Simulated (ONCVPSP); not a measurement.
## Scattering properties, ONCV potential for Th

```json
{"Element": "Th (Z = 90)", "Generator": "ONCVPSP 4.0.1", "Type": "optimised norm-conserving Vanderbilt (ONCV)", "Functional": "LDA (Perdew-Wang 92)", "Relativity": "fully relativistic", "Frozen core": "[Xe] 4f14 5d10", "Valence charge": "12", "Reference configuration": "6s2 6p6 6d2 7s1.5 (charge +0.5)", "Partial waves": "6s+7s: rc 2.40 bohr, ncon 3, nbas 7, qcut 4.1 1/bohr, 2 projectors; 6p: rc 2.25 bohr, ncon 3, nbas 6, qcut 5.3 1/bohr, 2 projectors, debl 3.7 Ha; 6d: rc 3.45 bohr, ncon 5, nbas 10, qcut 4.2 1/bohr, 2 projectors, debl 1.9 Ha; f scattering state at 0.45 Ha: rc 2.95 bohr, ncon 4, nbas 7, qcut 3.8 1/bohr, 2 projectors, debl 2.5 Ha", "Local potential": "polynomial inside 1.80 bohr (lpopt 3, dvloc0 -1 Ha)", "Core correction": "Teter function, fcfact 4.75, rcfact 1.5"}
```

Open shells are filled in proportion to 2j + 1.

In the f channel the program set the typed energies aside and used -0.238, 2.262 Ha (j = l + 1/2; the other j can differ).

The phase is arctan(r·R′/R) of the radial function R(r), unwrapped; energies in Ha, scanned from -3 to 5 Ha. A pole is an energy at which the radial function vanishes at the test radius. The pseudo phase is shifted by a multiple of π to meet the all-electron one at the reference energy, and phase errors are pseudo minus all-electron; the curves can meet again beyond the range given. Levels narrower than the energy grid can be missing from the lists of poles.

Q: For each channel, where are the poles, and over which energies does the pseudopotential scatter like the atom?

A:

```json
{"channel": "s", "radius (bohr)": "2.44", "reference energy (Ha)": "-0.26", "poles, all-electron": "-1.56, 3.18", "poles, pseudo": "-1.56, 1.55, 3.47", "unbroken range about the reference energy with phases within 0.05 rad": "below 1.2", "phase error 1 Ha above the reference energy (rad)": "-0.029"}
{"channel": "p3/2", "radius (bohr)": "2.29", "reference energy (Ha)": "-0.89", "poles, all-electron": "-0.01", "poles, pseudo": "-0.02", "unbroken range about the reference energy with phases within 0.05 rad": "the whole range", "phase error 1 Ha above the reference energy (rad)": "-0.001"}
{"channel": "p1/2", "radius (bohr)": "2.29", "reference energy (Ha)": "-1.19", "poles, all-electron": "-0.61", "poles, pseudo": "-0.61, 4.77", "unbroken range about the reference energy with phases within 0.05 rad": "the whole range", "phase error 1 Ha above the reference energy (rad)": "-0.001"}
{"channel": "d5/2", "radius (bohr)": "3.49", "reference energy (Ha)": "-0.21", "poles, all-electron": "0.09, 2.24", "poles, pseudo": "0.09, 2.23, 4.27", "unbroken range about the reference energy with phases within 0.05 rad": "below 3.1", "phase error 1 Ha above the reference energy (rad)": "-0.011"}
{"channel": "d3/2", "radius (bohr)": "3.49", "reference energy (Ha)": "-0.23", "poles, all-electron": "0.03, 2.15", "poles, pseudo": "0.03, 2.15, 4.36", "unbroken range about the reference energy with phases within 0.05 rad": "below 3.1", "phase error 1 Ha above the reference energy (rad)": "-0.013"}
{"channel": "f7/2", "radius (bohr)": "2.99", "reference energy (Ha)": "-0.24", "poles, all-electron": "-0.16, 1.94", "poles, pseudo": "-0.16, 1.94", "unbroken range about the reference energy with phases within 0.05 rad": "below 3.1", "phase error 1 Ha above the reference energy (rad)": "+0.027"}
{"channel": "f5/2", "radius (bohr)": "2.99", "reference energy (Ha)": "-0.24", "poles, all-electron": "-0.19, 1.91", "poles, pseudo": "-0.19, 1.91", "unbroken range about the reference energy with phases within 0.05 rad": "below 0.5", "phase error 1 Ha above the reference energy (rad)": "+0.038"}
```

Note: no bound ghost flagged; GHOST(+) flagged for s at 42.6 eV, p3/2 at 145.7 eV.

Phases in the d3/2 channel:

```
E (Ha)  all-electron  pseudo
 -2.98         1.431   1.431
 -2.54         1.417   1.417
 -2.10         1.396   1.396
 -1.66         1.364   1.364
 -1.22         1.307   1.307
 -0.78         1.153   1.153
 -0.34        -0.542  -0.542
  0.10        -1.621  -1.621
  0.54        -1.987  -1.990
  0.98        -4.037  -4.043
  1.42        -4.547  -4.547
  1.86        -4.665  -4.665
  2.30        -4.735  -4.736
  2.74        -4.810  -4.819
  3.18        -4.983  -5.104
  3.62        -6.873  -7.558
  4.06        -7.660  -7.790
  4.50        -7.768  -7.882
  4.94        -7.817  -8.073
```

Timing: the ONCVPSP run behind this needed 13 s on one thread (processor not recorded).
